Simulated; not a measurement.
Minus the highest occupied eigenvalue as an estimate of the ionisation energy, No80+ to No99+. The LB94 potential has the -1/r tail that LDA and GGA lack but no energy functional. Method: scalar-relativistic Kohn-Sham, LB94 model potential, spin-polarised, spherical densities, finite nucleus; open shells are filled with parallel spins first (spin-orbit coupling, left out, can overturn this in heavy ions); Fermi nuclear charge, rms radius 5.9 fm (estimated from 0.836 A^(1/3) + 0.57 fm); computed with a radial shooting solver on a logarithmic mesh with Libxc functionals.

species,configuration,HOMO,-e(HOMO) (eV),<r> (bohr),"IE, NIST (eV)",kind
No80+,[Ar] 3d4,3d up,11012.4,0.114,11200,theory
No81+,[Ar] 3d3,3d up,11216.4,0.113,11410,theory
No82+,[Ar] 3d2,3d up,11421.5,0.113,11630,theory
No83+,[Ar] 3d1,3d up,11627.3,0.112,11840,theory
No84+,[Ar],3p,12852.7,0.124,12420,theory
No85+,[Ne] 3s2 3p5,3p down,13039.7,0.124,12600,theory
No86+,[Ne] 3s2 3p4,3p down,13227.2,0.123,12800,theory
No87+,[Ne] 3s2 3p3,3p up,13442.6,0.123,12980,theory
No88+,[Ne] 3s2 3p2,3p up,13632.6,0.122,15000,theory
No89+,[Ne] 3s2 3p1,3p up,13823.0,0.122,15200,theory
No90+,[Ne] 3s2,3s,15721.4,0.118,15600,theory
No91+,[Ne] 3s1,3s up,15928.7,0.117,15800,theory
No92+,[Ne],2p,33229,0.0461,31700,theory
No93+,[He] 2s2 2p5,2p down,33729,0.0459,32200,theory
No94+,[He] 2s2 2p4,2p down,34226,0.0457,32700,theory
No95+,[He] 2s2 2p3,2p up,34839,0.0454,33200,theory
No96+,[He] 2s2 2p2,2p up,35350,0.0452,40500,theory
No97+,[He] 2s2 2p1,2p up,35858,0.0450,41200,theory
No98+,[He] 2s2,2s,42228,0.0472,42100,theory
No99+,[He] 2s1,2s up,42757,0.0470,42632,theory

Reference values: NIST Atomic Spectra Database (exp. = measured, semi-emp. = semi-empirical, theory = theoretical value adopted there). Open shells are spherical and high-spin; term and fine-structure splittings are not resolved. Spin-orbit splitting is averaged out at the scalar-relativistic level.

Time and hardware: 20 timed runs behind this took 0.06 to 0.15 s of wall time each (median 0.11 s), on one thread (processor not recorded).
